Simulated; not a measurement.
The numbers below are computed, except where a source is named.
Charge is removed step by step from the 1s down level of the californium ion Cf96+, starting from 1s(up 1, down 1). Level of theory: non-relativistic Kohn-Sham, PBE, spin-polarised, spherical densities, point nucleus; relativity is left out, which matters for an element this heavy (a radial shooting solver on a logarithmic mesh with Libxc functionals).

| removed (e) | E - E(0) (eV) | eigenvalue (eV) |
|---|---|---|
| 0 | 0.000 | -128384 |
| 0.125 | 16058.5 | -128552 |
| 0.25 | 32138 | -128716 |
| 0.375 | 48237 | -128876 |
| 0.5 | 64356 | -129028 |
| 0.625 | 80494 | -129172 |
| 0.75 | 96649 | -129299 |
| 0.875 | 112817 | -129391 |

The mean slope of the eigenvalue, de/dn, is 1150 eV per electron.

Run times: 8 timed runs behind this took 0.03 to 0.04 s of wall time each (median 0.04 s), on one thread (processor not recorded).
